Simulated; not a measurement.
A set of 12 reactions (group exchange), with CCSD(T)/CBS values in kJ/mol:

| reaction | ΔE |
| --- | --- |
| `C[Te]B(O)O` + `C#C[SiH3]` → `C#C[SiH2][Te]C` + `OBO` | -24.9 |
| `BCB(C)F` + CH₄ → `BCB(C)C` + H–F | 147.4 |
| `FC1([TeH])CO1` + CH₃OH → `OC[TeH]` + `FC1CO1` | -16.3 |
| `F[SiH2][CH2][SnH2][F]` + BH₃ → `B[CH2][SnH2][F]` + `F[SiH3]` | -18.7 |
| `C[NH][Al]([OH])[F]` + `C=C/C=C\F` → `C[NH][AlH][OH]` + `C=C(F)/C=C/F` | 260.5 |
| `F[SiH](F)S` + `C=C(O)Br` → `O[SiH](F)S` + `C=C(F)Br` | 51.8 |
| `ClCCl` + `[NH2][AlH2]` → `[NH2][AlH][CH2]Cl` + HCl | -72.8 |
| `[BH2][Al]1[CH2][NH]1` + `BC=C` → `BC(B)=C` + `[CH2]1[NH][AlH]1` | -34.9 |
| `[CH3][Zn][CH2]F` + `O[SiH](O)[SiH3]` → `C[SiH2][SiH](O)O` + `F[CH2][ZnH]` | -2.2 |
| `C=[N][AlH][NH2]` + `CC=[Se]` → `[NH2][AlH][CH2]C=[Se]` + `C=N` | 44.9 |
| `[CH3][Sn]([F])([F])[F]` + `C/C(Br)=C\F` → `[F][Sn]([F])([F])[Br]` + `CC(C)=CF` | -97.8 |
| `O=C[Te][SiH3]` + `CC=O` → `CC(=O)[Te][SiH3]` + `C=O` | 1.8 |

Gas-phase electronic energies from the program, PBE0-D4/def2-TZVP geometries. CBS: MP2 limit from def2 TZ/QZ plus the TZ coupled-cluster correction, frozen cores. This one scheme is used for every species. Double bonds are as drawn, so ΔE can hold a change between cis and trans. DFT in def2-TZVPP. B3LYP here is the variant with VWN-RPA as its local correlation; programs differ in this. def2 core potentials past Kr. For Br, Se, Sn, Te outer-core shells are correlated without core-valence functions, which leaves a few kJ/mol of doubt a bond. Scalar relativity is left out up to krypton. Each species was taken in one conformer, which may not be the lowest. Close contacts that the SMILES don't draw, and that count in the energies: Cl···Al 2.70 Å in `[NH2][AlH][CH2]Cl`.

(1) Give the mean, mean absolute and largest difference (level minus CCSD(T)/CBS, kJ/mol) for: PBE-D4, PBE0-D4, B3LYP-D4, ωB97X-V, ωB97M-V, PBE, B3LYP, HF/def2-TZVPP, CCSD/def2-TZVPP, HF/def2-QZVPP, MP2/def2-QZVPP, SCS-MP2/def2-QZVPP, MP2/CBS(def2), CCSD/CBS(def2). (An estimate is asked.)

The largest T1 diagnostic in the set is 0.017, for `[NH2][AlH][CH2]C=[Se]` (customary mark 0.02).

CCSD(T)/CBS is a level of theory with its own doubt, and the functionals carry their triple-zeta basis error, so these figures describe this set and don't rank the functionals.

Answers

(1) The calculation gave: 
```json
{"level": "PBE-D4", "mean": "-2.4", "mean absolute": "7.7", "largest": "-28.1"}
{"level": "PBE0-D4", "mean": "-2.9", "mean absolute": "5.2", "largest": "-20.5"}
{"level": "B3LYP-D4", "mean": "-0.5", "mean absolute": "4.1", "largest": "-13.7"}
{"level": "ωB97X-V", "mean": "-0.4", "mean absolute": "4.5", "largest": "-19.0"}
{"level": "ωB97M-V", "mean": "-1.5", "mean absolute": "3.8", "largest": "-16.1"}
{"level": "PBE", "mean": "-0.7", "mean absolute": "8.8", "largest": "-28.2"}
{"level": "B3LYP", "mean": "2.0", "mean absolute": "7.0", "largest": "19.3"}
{"level": "HF/def2-TZVPP", "mean": "1.8", "mean absolute": "10.0", "largest": "28.2"}
{"level": "CCSD/def2-TZVPP", "mean": "1.2", "mean absolute": "2.6", "largest": "7.1"}
{"level": "HF/def2-QZVPP", "mean": "1.9", "mean absolute": "10.0", "largest": "27.7"}
{"level": "MP2/def2-QZVPP", "mean": "0.7", "mean absolute": "3.2", "largest": "9.5"}
{"level": "SCS-MP2/def2-QZVPP", "mean": "1.8", "mean absolute": "3.1", "largest": "6.9"}
{"level": "MP2/CBS(def2)", "mean": "0.4", "mean absolute": "3.5", "largest": "11.0"}
{"level": "CCSD/CBS(def2)", "mean": "0.5", "mean absolute": "1.4", "largest": "4.0"}
```

Wall times of runs on species here (2 to 15 atoms): PBE-D4/def2-TZVPP single point (48 runs), 0.2 to 6 s each on 2 to 4 threads, plus one NVIDIA H100 GPU for one of the runs; B3LYP-D4/def2-TZVPP single point (48 runs), 0.25 to 12 s each on 2 to 4 threads, plus one NVIDIA H100 GPU for one of the runs; wB97X-V/def2-TZVPP single point (48 runs), 0.4 to 19 s each on 2 to 4 threads, plus one NVIDIA H100 GPU for one of the runs; CCSD(T)/def2-QZVPP single point (13 runs), 0.75 to 87 s each on 2 to 4 threads, plus one NVIDIA H100 GPU for 3 of the runs; PBE0-D4/def2-TZVP relaxation (48 runs), 0.65 s to 1.9 min each on 2 to 4 threads, plus one NVIDIA H100 GPU for 3 of the runs; PBE0-D4/def2-TZVP vibrational analysis (34 runs), 1.2 s to 6.6 min each on 2 to 4 threads, plus one NVIDIA H100 GPU for one of the runs. They ran on various AMD EPYC, Arm Neoverse and Intel Xeon processors (where recorded). Some hosts and some GPUs were shared with other jobs. The program was a development build.
